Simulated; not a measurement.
Question: The mean radii <r> (bohr) of the occupied orbitals of an atom or ion are listed with their occupations. Method: Dirac Kohn-Sham, PBE, spin-unpolarised, spherical densities, point nucleus; computed with a radial shooting solver on a logarithmic mesh with Libxc functionals.

| orbital | occ. | <r> |
|---|---|---|
| 1s1/2 | 2 | 0.01479 |
| 2s1/2 | 2 | 0.06144 |
| 2p1/2 | 2 | 0.05010 |
| 2p3/2 | 4 | 0.05967 |
| 3s1/2 | 2 | 0.1598 |
| 3p1/2 | 2 | 0.1506 |
| 3p3/2 | 4 | 0.1679 |
| 3d3/2 | 4 | 0.1453 |
| 3d5/2 | 6 | 0.1505 |
| 4s1/2 | 2 | 0.3498 |
| 4p1/2 | 2 | 0.3494 |
| 4p3/2 | 4 | 0.3848 |
| 4d3/2 | 4 | 0.3847 |
| 4d5/2 | 6 | 0.3957 |
| 4f5/2 | 6 | 0.3938 |
| 4f7/2 | 8 | 0.3994 |
| 5s1/2 | 2 | 0.7475 |
| 5p1/2 | 2 | 0.7843 |
| 5p3/2 | 4 | 0.8626 |
| 5d3/2 | 4 | 0.9821 |
| 5d5/2 | 6 | 1.009 |

Name the element and its charge. Open shells, if any, are shared by 2j + 1.

Answer: Z = 87, francium, charge +9: Fr9+ in [Xe] 4f14 5d10. The 1s radius gives Z: for a bare nucleus <r> = (2 gamma + 1)/(2Z) with gamma = sqrt(1 - (Z/c)^2), 0.01463 bohr for Z = 87, and screening makes it slightly larger (0.01479 here). The occupations add up to 78, and the charge is Z minus that.

The calculation behind this took 0.15 s of wall time on one thread (processor not recorded).
